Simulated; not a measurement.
`F[SiH](F)C#C[SiH3]` + `O[SiH]` → `[SiH]O[SiH3]` + `C#C[SiH](F)F`  (ligand exchange at the Si–C bond)

Gas-phase electronic energies from the program, PBE0-D4/def2-TZVP geometries. CCSD(T)/CBS adds triple-zeta CCSD(T) − MP2 to the extrapolated MP2 energy (def2 sets, frozen cores). This one scheme is used for every species. DFT in def2-TZVPP.

(1) Is it downhill or uphill in electronic energy at CCSD(T)/CBS, and by how much? (Estimate.)

(2) What do these levels give: B97M-V, B2PLYP, HF/def2-SVP, HF/def2-TZVPP, HF/def2-QZVPP, HF/CBS(def2)? (Best estimate.)

Largest T1 diagnostic among the species: 0.016.

Answers

(1) The program gave: Downhill: ΔE = -58.4 kJ/mol.

(2) The program gave: B97M-V -58.0, B2PLYP -58.8, HF/def2-SVP -66.7, HF/def2-TZVPP -74.6, HF/def2-QZVPP -76.1, HF/CBS(def2) -76.4 kJ/mol.

Leaving LDA and LC-ωPBE aside and taking each functional with its dispersion term where it has one, the values, not all of them listed here, spread over 23.7 kJ/mol, from BHLYP-D4 to PBE-D4. LDA lies −3.4 kJ/mol from PBE without D4. From r2SCAN to r2SCAN0 (25 % exact exchange), in def2-TZVPP and without D4, ΔE moves by −4.2 kJ/mol.

Wall times of runs on species here (4 to 10 atoms): LC-wPBE/def2-TZVPP single point (2 runs), 0.4 to 2.4 s each on 4 threads; PBE0-D4/def2-TZVP vibrational analysis (4 runs), 6 s to 2.1 min each on 2 to 4 threads. The processor was Arm Neoverse V2 (where recorded). Some hosts were shared with other jobs. The program was a development build.
